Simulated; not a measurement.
`[CH3][In]([NH2])[O][SiH3]` + `O[SiH](Br)O[SiH3]` → `[SiH3]O[SiH](Br)O[SiH3]` + `[CH3][In]([NH2])[OH]`  (ligand exchange at the Si–O bond)

Computed with an electronic-structure code on PBE0-D4/def2-TZVP structures; ΔE is electronic, products minus reactants. CCSD(T)/CBS is the MP2 limit (def2-TZVPP, def2-QZVPP) plus CCSD(T) − MP2 in def2-TZVPP, frozen cores. Functionals use def2-TZVPP. B3LYP here is the variant with VWN-RPA as its local correlation; programs differ in this. Elements past krypton have def2 core potentials. For Br, In outer-core shells are correlated without core-valence functions, which leaves a few kJ/mol of doubt a bond. Scalar relativity is left out up to krypton. Each species was taken in one conformer, which may not be the lowest.

`[CH3][In]([NH2])[O][SiH3]`:

Cartesian coordinates in Å:
```
C 0.930 -1.598 -2.028
In -0.088 -0.693 -0.402
N -1.536 -1.198 0.891
O 0.656 1.080 0.165
Si 0.311 2.201 1.278
H 1.997 -1.613 -1.804
H 0.770 -0.999 -2.924
H 0.577 -2.613 -2.201
H -1.943 -0.451 1.435
H -2.247 -1.862 0.628
H 0.223 3.556 0.662
H -1.002 1.938 1.953
H 1.350 2.250 2.348
```

`O[SiH](Br)O[SiH3]`:

```xyz
10

O    -1.939    1.235    0.924
Si   -1.308    0.253   -0.204
Br   -0.654    1.448   -1.967
O    -0.021   -0.563    0.334
Si    1.583   -0.860    0.122
H    -1.457    2.023    1.182
H    -2.375   -0.671   -0.606
H     2.363    0.377    0.372
H     1.837   -1.340   -1.258
H     1.970   -1.903    1.101
```

`[SiH3]O[SiH](Br)O[SiH3]`:

Cartesian coordinates in Å:
```
Si 2.367 0.462 -0.615
O 1.017 -0.317 -1.145
Si -0.285 -1.149 -0.682
Br 0.244 -2.361 1.107
O -1.503 -0.165 -0.293
Si -2.199 0.681 0.936
H 3.360 -0.526 -0.128
H 2.921 1.216 -1.764
H 2.013 1.398 0.482
H -0.704 -2.046 -1.765
H -2.818 -0.256 1.905
H -3.237 1.554 0.338
H -1.176 1.509 1.623
```

`[CH3][In]([NH2])[OH]`:

Cartesian coordinates in Å:
```
C -1.660 -0.935 0.192
In 0.073 0.269 -0.080
N 2.034 -0.216 -0.003
O -0.206 2.160 -0.659
H -2.519 -0.427 -0.244
H -1.527 -1.905 -0.287
H -1.840 -1.093 1.256
H 2.711 0.525 0.103
H 2.325 -1.016 0.538
H 0.611 2.638 -0.815
```

Question: Is it downhill or uphill in electronic energy at CCSD(T)/CBS, and by how much? (An estimate is asked.)

Answer: Computed: Uphill: ΔE = +6.9 kJ/mol.

Question: What do these levels give: PBE-D4, r2SCAN-D4, B3LYP-D4, ωB97X-V, B2PLYP, HF/def2-TZVPP, MP2/def2-TZVPP, CCSD/def2-TZVPP, CCSD(T)/def2-TZVPP, MP2/def2-QZVPP, HF/CBS(def2), CCSD/CBS(def2)? (Best estimate.)

Answer: Computed: PBE-D4 6.2, r2SCAN-D4 8.9, B3LYP-D4 4.0, ωB97X-V 6.9, B2PLYP 7.9, HF/def2-TZVPP 8.8, MP2/def2-TZVPP 8.7, CCSD/def2-TZVPP 8.1, CCSD(T)/def2-TZVPP 8.4, MP2/def2-QZVPP 7.5, HF/CBS(def2) 8.0, CCSD/CBS(def2) 6.6 kJ/mol.

Largest T1 diagnostic among the species: 0.015.

The D4 term adds −3.6 kJ/mol with B3LYP and −2.3 kJ/mol with PBE0; it sums over pairs of atoms, weighted by their polarisabilities, and B3LYP, whose exchange is more repulsive, gets the larger term.

Wall times of runs on species here (10 to 13 atoms): PBE0-D4/def2-TZVPP single point (4 runs), 1.7 to 3.6 s each on 2 to 4 threads, plus one NVIDIA H100 GPU for 2 of the runs; r2SCAN-D4/def2-TZVPP single point (4 runs), 2.1 to 4.4 s each on 2 to 4 threads, plus one NVIDIA H100 GPU for 2 of the runs; B3LYP-D4/def2-TZVPP single point (4 runs), 2.2 to 5.5 s each on 2 to 4 threads, plus one NVIDIA H100 GPU for 2 of the runs; MP2/def2-QZVPP single point (4 runs), 3.4 to 24 s each on 2 to 4 threads, plus one NVIDIA H100 GPU for 2 of the runs; CCSD(T)/def2-TZVPP single point (4 runs), 4.3 s to 3.7 min each on 2 to 4 threads, plus one NVIDIA H100 GPU for 2 of the runs; PBE0-D4/def2-TZVP vibrational analysis (3 runs), 72 s to 3 min each on 2 to 4 threads, plus one NVIDIA H100 GPU for one of the runs. They ran on various AMD EPYC and Arm Neoverse processors. The hosts and some GPUs were shared with other jobs. The program was a development build.
